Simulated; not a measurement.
Kinetic energies: the exact non-interacting value of the Kohn-Sham orbitals and orbital-free approximations, in hartree. Species: Ca+ [Ar] 4s1; Tc+ [Kr] 4d5 5s1; As4+ [Ar] 3d10 4s1; Kr [Kr]; Fr4+ [Hg] 6p3. Method: non-relativistic Kohn-Sham, PBE, spin-polarised, spherical densities, point nucleus; computed with a radial shooting solver on a logarithmic mesh with Libxc functionals. Every spin shell is full or empty, so the densities are truly spherical. Functionals are evaluated on that one density, not self-consistently.

functional          Ca+      Tc+     As4+       Kr     Fr4+
exact           676.466  4204.27  2230.34  2751.84  22471.4
Thomas-Fermi     629.51   3971.9   2094.2   2590.3    21465
von Weizsacker   383.51   1837.7   1068.0   1275.3   7735.1
TF + vW          1013.0   5809.6   3162.3   3865.6    29200
TF + vW/9        672.12   4176.1   2212.9   2732.0    22325
LC94             677.06   4207.7   2229.8   2753.0    22480
APBEK            677.85   4210.4   2231.6   2755.0    22485
Perdew 92        672.20   4176.5   2213.1   2732.3    22326
Thakkar          675.09   4183.1   2219.0   2738.7    22295
LKT              865.60   5060.7   2734.9   3351.2    25940
DePristo-Kress   676.61   4201.9   2227.5   2749.9    22430

Cost: 5 timed runs behind this took 0.21 to 0.44 s of wall time each (median 0.26 s), on one thread (processor not recorded).
